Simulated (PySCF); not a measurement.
Broadened absorption spectrum of AlMe2(amdiPr)

Compound: AlMe2(amdiPr), C₁₀H₂₃AlN₂.
SMILES: `CC1[N](C(C)C)[Al]([CH3])([CH3])<-[N]=1C(C)C`

Computed with TDDFT CAM-B3LYP/def2-SVPD, vertical, gas phase, core orbitals frozen in the response (PySCF 2.14.0, density-fitted response routines). The structure is a single PBE0-D3(BJ)/def2-SVP conformer in the gas phase; no vibrational or solvent corrections.

Broadening: Gaussians 0.4 eV wide at half height, area fixed by f = 4.319×10⁻⁹ ∫ε dν̃. The cross-section is σ = 3.8235×10⁻²¹ ε cm², given in Mb (10⁻¹⁸ cm²). The width is an assumption, not a result. The curve ends short of the highest state used, and states not computed would add to its high-energy end.

| E (eV) | σ (Mb) |
| --- | --- |
| 4.91 | 0.11 |
| 4.97 | 0.36 |
| 5.03 | 1.05 |
| 5.08 | 2.31 |
| 5.14 | 5.33 |
| 5.20 | 10.86 |
| 5.26 | 19.53 |
| 5.31 | 28.95 |
| 5.37 | 41.42 |
| 5.43 | 52.32 |
| 5.49 | 58.37 |
| 5.54 | 58.15 |
| 5.60 | 51.71 |
| 5.66 | 40.69 |
| 5.71 | 30.39 |
| 5.77 | 19.25 |
| 5.83 | 10.94 |
| 5.89 | 5.73 |
| 5.94 | 3.36 |
| 6.00 | 2.28 |
| 6.06 | 2.72 |
| 6.12 | 4.52 |
| 6.17 | 7.04 |
| 6.23 | 11.07 |
| 6.29 | 15.66 |
| 6.35 | 19.97 |
| 6.40 | 22.81 |
| 6.46 | 25.17 |
| 6.52 | 26.86 |
| 6.57 | 28.29 |
| 6.63 | 30.37 |
| 6.69 | 32.40 |
| 6.75 | 33.25 |
| 6.80 | 32.32 |
| 6.86 | 29.05 |
| 6.92 | 24.15 |

**Question.** Where are the band maxima, and which computed states make them?

**Answer.** 225 nm (5.51 eV), ε about 15000, made up of S1 (100%); 184 nm (6.75 eV), ε about 8700, made up of S7 (81%) (ε in L mol⁻¹ cm⁻¹; maxima over ε = 5, shares over 10%). The states used: S1 5.51 eV (f 0.228); S2 5.81 eV (f 0.0027); S3 6.40 eV (f 0.027); S4 6.43 eV (f 0.052); S5 6.66 eV (f 0.0026); S6 6.75 eV (f 0.0066); S7 6.78 eV (f 0.107); S8 6.97 eV (f 0.0035); S9 7.10 eV (f 0.0026); S10 7.13 eV (f 0.0029); S11 7.18 eV (f 0.018); S12 7.29 eV (f 0.0013); S13 7.47 eV (f 0.0024); S14 7.50 eV (f 0.011); S15 7.52 eV (f 0.0010).

**Question.** Coming from long wavelengths, where does ε first pass 100 L mol⁻¹ cm⁻¹?

**Answer.** At about 249 nm (4.97 eV), 0.54 eV below S1.

**Question.** What would ε be at 5.51 eV, the highest of these maxima, with half the width (0.2 eV)?

**Answer.** About 30700 L mol⁻¹ cm⁻¹ against 15400, a factor of about 1.99; a lone state at its own centre would give exactly 2.

**Question.** On this curve, what absorbance would a 10⁻⁴ mol/L sample give at 248 nm over a 1 cm path?

**Answer.** 248 nm is 4.999 eV, where ε is about 160 L mol⁻¹ cm⁻¹, so A = ε c l ≈ 0.016 (Beer–Lambert, with the gas-phase spectrum and the assumed width).

The TDDFT CAM-B3LYP/def2-SVPD run behind this (36 atoms in its input) took 6.3 min (wall time) on 2 threads of Intel Xeon Platinum 8259CL, with a peak memory of 4 GiB. The host was shared, so the time is rough.
